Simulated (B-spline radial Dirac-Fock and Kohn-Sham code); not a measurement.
# Rf⁸²⁺: scattering cross sections and density moments

System: rutherfordium as Rf⁸²⁺ in the configuration [Ar] 3d4 (predicted ground configuration).

Input file task.json (cfg lists n, l and occupation; rrms is the nuclear radius in fm):

```json
{"items": [{
  "Z": 104,
  "q": 82,
  "cfg": [[1, 0, 2], [2, 0, 2], [2, 1, 6], [3, 0, 2], [3, 1, 6], [3, 2, 4]],
  "A": 267,
  "rrms": 5.9532,
  "do": ["scatter"],
  "s": [0.0, 0.05, 0.1, 0.15, 0.2, 0.25, 0.3, 0.35, 0.4, 0.45, 0.5, 0.6, 0.7, 0.8, 0.9, 1.0, 1.1, 1.2, 1.4, 1.6, 1.8, 2.0, 2.5, 3.0, 3.5, 4.0, 5.0, 6.0],
  "pz": [0, 0.1, 0.2, 0.3, 0.4, 0.5, 0.6, 0.8, 1.0, 1.2, 1.4, 1.6, 1.8, 2.0, 2.5, 3.0, 4.0, 5.0, 7.0, 10.0, 15.0, 20.0, 30.0, 40.0, 60.0, 100.0],
  "hv_scatter": [1000, 2000, 5000, 8047.8, 50000, 200000, 500000, 1000000]
}]}
```

Command: `python xray_run.py task.json out`

Level of theory: Dirac-Fock orbitals of the configuration average with a finite nucleus; a radial B-spline solver.

```
Sum of ⟨r⟩                          : 1.783 bohr
Sum of ⟨r²⟩                         : 0.2116 bohr²
Sum of ⟨1/r⟩                        : 729.73 per bohr
Langevin diamagnetic susceptibility : -0.168 × 10⁻⁶ cm³/mol
Lamb shielding (α²/3)Σ⟨1/r⟩         : 12950 ppm
```

Coherent scattering is the Thomson cross section weighted by f₀², without anomalous dispersion; incoherent scattering is Klein-Nishina weighted by S. The Lamb formula is the non-relativistic shielding expression. Electron correlation is left out. A dash stands where the photon energy is too low for the impulse approximation behind that column.

```
hν (keV)  coherent (b)  incoherent (b)  incoherent per electron (b)
       1         321.8               –                            –
       2         321.4               –                            –
       5         318.3               –                            –
  8.0478         312.6               –                            –
      50         145.9               –                            –
     200         22.63           6.448                        0.293
     500         4.847           5.636                        0.256
    1000         1.365           4.405                        0.200
```

Incoherent scattering overtakes coherent scattering between 200 and 500 keV.

Values without a named source are computed, but for edge energies of neutral atoms, which are taken from tables.
